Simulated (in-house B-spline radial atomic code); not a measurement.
RPA and G0W0 on r2SCAN0: the radon ion Rn⁶⁺

Configuration [Xe] 4f14 5d10 6s2, mean-field start r2SCAN0. Computed with an all-electron radial atomic-structure program (B-spline basis): all electrons, scalar-relativistic (spin-free one-electron X2C), finite nucleus, each spin shell either full or empty, empty states to l = 9 with an (l + 1/2)⁻⁴ tail; G0W0 by contour deformation at full frequency.

Without the two-electron picture change, the correlation of inner shells comes somewhat too large for so heavy an element.

Command:
```bash
python run_gw.py task.json out
```
Settings (radii: box in bohr, nucleus in fm):
```
Z                        86
electrons                80
configuration            [Xe] 4f14 5d10 6s2
hamiltonian              x2c
method                   r2scan0
lmax                     9
rms_radius               5.6915
spin_polarised           False
box_radius               9.29
intervals                66
ion_configuration        [Xe] 4f14 5d10 6s1
```

Cost of the run: 21 s on 1 thread of Arm Neoverse V2, with other jobs on the host.

Energies (hartree):

```tsv
term	value
mean-field total	-23554.54045
Hartree-Fock functional on these orbitals	-23548.49852
direct second order	-8.0935
second-order exchange	1.9997
SOSEX correction	1.8961
```

Q: What is the RPA correlation energy, and what remains with SOSEX?

A: RPA gives -7.209 hartree (-2.45 eV per electron); RPA + SOSEX gives -5.3128, and the second-order doubles -6.0939 hartree (no singles). SOSEX takes back 26 % of the RPA value.

Quasi-particle levels (eV):

| level | occupied | mean field | Σx - vxc | Σc | QP weight | G0W0 |
| --- | --- | --- | --- | --- | --- | --- |
| 6s | yes | -86.28 | -2.31 | ? | ? | ? |
| 5d | yes | -119.06 | -6.78 | -0.06 | 0.956 | -125.90 |
| 6p | no | -64.46 | 4.68 | -1.64 | 0.974 | -61.42 |

G0W0 = mean field + (Σx - vxc) + Σc, with Σc (partial-wave tail included) taken at the quasi-particle energy. Only the outer levels were computed. Levels of low weight are left out.

Q: Where does G0W0 put 6s?

A: At -91.25 eV, with Σc = -2.65 eV and a quasi-particle weight of 0.973. The tabulated removal energy is 88 ± 2 eV (NIST, tabulated theory); the calculation leaves out spin-orbit coupling, Breit and QED terms, and what these don't explain is the method's own error.

Q: What does it cost to remove one electron (to [Xe] 4f14 5d10 6s1) by differences of total energies, each species on its own start (correlation terms add to the Hartree-Fock functional)?

A: r2SCAN0 90.43 eV, Hartree-Fock functional 88.25 eV, + RPA 91.07 eV, + RPA + SOSEX 90.48 eV, + second order 91.94 eV. Tabulated: 88 ± 2 eV (NIST, tabulated theory); the calculation leaves out spin-orbit coupling, Breit and QED terms, and what these don't explain is the method's own error.
